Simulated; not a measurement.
`[OH][Al]([F])[O][SiH3]`. Charge 0, multiplicity 1.

```xyz
9

O     1.4739    2.1498    1.0469
Al    0.3381    1.5106   -0.0123
F    -0.3916    2.5511   -1.0458
O    -0.0625   -0.1093   -0.0470
Si   -0.6839   -1.5841   -0.3406
H     1.9479    1.6183    1.6839
H    -2.1691   -1.5251   -0.3535
H    -0.2052   -2.0858   -1.6553
H    -0.2476   -2.5255    0.7236
```

(1) What are the harmonic wavenumbers in cm⁻¹ at PBE0-D4/def2-TZVP (finite differences of forces, unscaled)? (An estimate is asked.)

Answers

(1) The program gave: 9, 38, 70, 218, 251, 296, 352, 509, 648, 734, 735, 823, 953, 958, 958, 991, 1161, 2222, 2223, 2224, 3969.

Wall times of runs on this molecule (9 atoms): PBE0-D4/def2-TZVP relaxation, 45 s; PBE0-D4/def2-TZVP vibrational analysis, 81 s. They ran on 4 threads of Arm Neoverse V2. The hosts were shared, and the program was a development build.
